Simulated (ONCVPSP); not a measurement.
**Pu (Z = 94), ONCV: configuration errors across variants**

ONCVPSP 4.0.1 input, shortened (lines: element, Z, core and valence counts, functional; n l f; lmax; l rc ep ncon nbas qcut; lloc lpopt rc5 dvloc0; l nproj debl; icmod fcfact rcfact), PBE, fully relativistic:

```
  Pu 94.00   13    5        4      upf
    1    0    2.00
    2    0    2.00
    2    1    6.00
    3    0    2.00
    3    1    6.00
    3    2   10.00
    4    0    2.00
    4    1    6.00
    4    2   10.00
    4    3   14.00
    5    0    2.00
    5    1    6.00
    5    2   10.00
    5    3    5.50
    6    0    2.00
    6    1    6.00
    6    2    0.50
    7    0    2.00
    3
    0    2.35    0.00    4    7    4.10
    1    2.90    0.00    4    7    5.80
    2    2.80    0.00    4    7    4.10
    3    1.45    0.00    5    9   13.00
    4    3    1.25    0.00
    0    3    0.70
    1    1    2.60
    2    2    3.50
    3    2    1.30
    0    0.00    0.00
```

Open shells are filled in proportion to 2j + 1.

All-electron excitation energies from the reference (eV): (1) 5f6 6s2 6p6 6d0 7s2 -0.539; (2) 5f6 6s2 6p6 6d0 7s1 5.813; (3) 5f6 6s2 6p6 6d0 7s0 17.543; (4) 5f5 6s2 6p6 6d0 7s2 6.448.

2 further variants failed, have other tests or another functional or relativity, and are left out.

A true bound ghost makes a file unfit for plane-wave use even where its test errors are small: the radial tests pick states by their node count and pass the ghost by.

Errors AE − PS in meV (a dash: test not solved or not reliable):

| change | (1) | (2) | (3) | (4) | bound ghosts | GHOST(+) flags above zero |
| --- | --- | --- | --- | --- | --- | --- |
| base | +37 | +53 | +66 | +67 | p3/2 | s, d5/2, d3/2 |
| core correction Teter function, fcfact 5.25, rcfact 1.45 | +33 | +46 | +50 | +57 | p3/2 | s, d5/2, d3/2 |
| f: nproj 3 | +36 | +52 | +64 | +68 | p3/2 | s, d5/2, d3/2 |
| d: qcut 2.5 | +34 | +49 | +61 | +71 | p3/2 | s, d5/2 |
| f: rc 1.32 | +37 | +53 | +65 | +67 | p3/2 | s, d5/2, d3/2 |
| d: qcut 4 | +37 | +53 | +66 | +67 | p3/2 | s, d5/2, d3/2 |
| d: rc 3.44 | +37 | +53 | +65 | +67 | p3/2 | s, d5/2, d3/2 |
| local potential polynomial inside 1.40 bohr (lpopt 3, dvloc0 0 Ha) | +10 | +21 | +32 | +29 | none | s, d5/2 |
| f: debl 0.5 | +37 | +53 | +66 | +67 | p3/2 | s, d5/2, d3/2 |
| s: qcut 4.3; p: qcut 6; d: qcut 4.3; f: qcut 13.5 | +35 | +49 | +61 | +63 | p3/2 | s, d5/2, d3/2 |

Q: Give the same row for: all radii scaled by about 1.12 (s 2.64, p 3.26, d 3.14, f 1.62 bohr); local potential polynomial inside 1.40 bohr (lpopt 3, dvloc0 0 Ha).

A: +15, +27, +42, +35; bound ghosts: none; GHOST(+) flags above zero: s.

Cost: 11 timed runs behind this took 11 to 14 s of wall time each (median 13 s), on one thread (processor not recorded).
